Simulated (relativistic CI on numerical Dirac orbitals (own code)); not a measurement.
## Level scheme of Np LXV

Calculated at this level of theory: Dirac-Coulomb-Breit CI, KLI orbitals optimised for each configuration, QED by a radiative potential, unscaled Slater integrals (own radial code, finite nucleus).

Configuration list (outside the closed core [Ar]): 3d10.4s, 3d10.4p, 3d10.4d, 3d10.4f, 3d10.5s, 3d10.5p, 3d10.5d, 3d10.5f, 3d10.5g, 3d9.4p2, 3d9.4s2, 3d10.6s, 3d8.4s.4p2, 3d10.6p, 3d9.4p.4d, 3d10.6d, 3d10.6f, 3d9.4p.4f, 3d9.4s.4p, 3d8.4s.4d2, 3d9.4d2, 3d10.7s, 3d9.4d.4f, 3d8.4s.4f2, 3d9.4s.4d, 3d9.4f2, 3d10.8s, 3d9.4s.4f, 3d8.4s2.4p, 3d9.4s.5s, 3d8.4s2.4d, 3d9.4s.5p, 3d8.4s2.4f, 3d8.4s.4p.4d, 3d9.4s.5d, 3d9.4s.5f. Levels of other configurations are missing.

The lowest level is 3d10.4s 2S_1/2, with 100 % of that term; Hund's rules for 3d10.4s give 2S with J = 1/2, in agreement.

```tsv
No.	Configuration	Term	J	E (eV)	%	Next component (%)	jj configuration (%)
1	3d10.4s	2S	1/2	0.00	100		4s (100)
2	3d10.4p	2P°	1/2	151.47	100		4p1/2 (100)
3	3d10.4p	2P°	3/2	494.12	100		4p3/2 (100)
4	3d10.4d	2D	3/2	709.79	100		4d3/2 (100)
5	3d10.4d	2D	5/2	779.82	100		4d5/2 (100)
6	3d10.4f	2F°	5/2	1005.49	100		4f5/2 (100)
7	3d10.4f	2F°	7/2	1026.48	100		4f7/2 (100)
8	3d10.5s	2S	1/2	1887.07	100		5s (100)
9	3d10.5p	2P°	1/2	1960.40	100		5p1/2 (100)
10	3d10.5p	2P°	3/2	2123.56	100		5p3/2 (100)
11	3d10.5d	2D	3/2	2227.70	100		5d3/2 (100)
12	3d10.5d	2D	5/2	2262.11	100		5d5/2 (100)
13	3d10.5f	2F°	5/2	2363.24	100		5f5/2 (100)
14	3d10.5f	2F°	7/2	2374.96	100		5f7/2 (100)
15	3d10.5g	2G	7/2	2430.17	100		5g7/2 (100)
16	3d10.5g	2G	9/2	2435.36	100		5g9/2 (100)
17	3d9.4s2	2D	5/2	2739.13	100		3d5/2^5 (100)
18	3d10.6s	2S	1/2	2835.01	100		6s (100)
19	3d9.4s.4p	4D°	5/2	2869.50	29	29 4P°	3d5/2^5 4s 4p1/2 (100)
20	3d10.6p	2P°	1/2	2875.98	100		6p1/2 (100)
21	3d9.4s.4p	2F°	7/2	2880.40	41	36 4F°	3d5/2^5 4s 4p1/2 (100)
22	3d9.4s.4p	2F°	5/2	2881.17	38	26 2D°	3d5/2^5 4s 4p1/2 (100)
23	3d9.4s.4p	2P°	3/2	2882.58	38	31 2D°	3d5/2^5 4s 4p1/2 (100)
24	3d9.4s2	2D	3/2	2937.29	100		3d3/2^3 3d5/2^6 (100)
25	3d10.6p	2P°	3/2	2966.42	100		6p3/2 (100)
26	3d10.6d	2D	3/2	3024.51	100		6d3/2 (100)
27	3d9.4p2	2D	5/2	3037.97	37	18 4D	3d5/2^5 4p1/2^2 (99)
28	3d10.6d	2D	5/2	3043.99	100		6d5/2 (100)
29	3d9.4s.4p	4F°	3/2	3068.03	64	17 2D°	3d3/2^3 3d5/2^6 4s 4p1/2 (100)
30	3d9.4s.4p	2F°	5/2	3078.81	39	35 4F°	3d3/2^3 3d5/2^6 4s 4p1/2 (100)
31	3d9.4s.4p	2P°	3/2	3081.49	29	25 2D°	3d3/2^3 3d5/2^6 4s 4p1/2 (100)
32	3d9.4s.4p	4D°	1/2	3082.88	53	40 2P°	3d3/2^3 3d5/2^6 4s 4p1/2 (100)
33	3d10.6f	2F°	5/2	3099.07	100		6f5/2 (100)
34	3d10.6f	2F°	7/2	3106.02	100		6f7/2 (100)
35	3d9.4s.4p	4F°	9/2	3212.13	100		3d5/2^5 4s 4p3/2 (100)
36	3d9.4s.4p	2D°	5/2	3217.96	42	31 4P°	3d5/2^5 4s 4p3/2 (100)
37	3d9.4s.4p	2D°	3/2	3218.32	35	34 2P°	3d5/2^5 4s 4p3/2 (100)
38	3d9.4s.4p	4D°	7/2	3219.14	58	31 2F°	3d5/2^5 4s 4p3/2 (100)
39	3d9.4s.4p	2P°	1/2	3219.77	81	11 4P°	3d5/2^5 4s 4p3/2 (100)
40	3d9.4p2	2D	3/2	3237.83	42	32 4F	3d3/2^3 3d5/2^6 4p1/2^2 (99)
41	3d9.4s.4p	2F°	7/2	3238.87	73	14 4F°	3d5/2^5 4s 4p3/2 (100)
42	3d9.4s.4p	2P°	3/2	3240.31	68	19 2D°	3d5/2^5 4s 4p3/2 (100)
43	3d9.4s.4p	2D°	5/2	3243.06	66	19 2F°	3d5/2^5 4s 4p3/2 (99)
44	3d9.4p2	4D	7/2	3371.43	50	35 4F	3d5/2^5 4p1/2 4p3/2 (99)
45	3d9.4p2	2G	9/2	3373.56	63	32 4F	3d5/2^5 4p1/2 4p3/2 (95)
```

Energies count from the lowest computed level; ° marks odd parity. Filled j subshells are mostly left out of the jj labels.

The mean weight of the leading LS term, summed over parents, in these 45 levels is 79 %, and that of the leading jj configuration (from the same eigenvectors) 100 %, so the LS labels are nominal.

At this charge energies of transitions that change n are usually good to better than 1 %, and those within a shell (Δn = 0) to a few per cent.

LS names give the leading component of a level, which can be under half, so a name can repeat, a term be missing and a line seem to break the LS rules.

Run time: the run behind this took 4.7 s of wall time on one thread (processor not recorded).
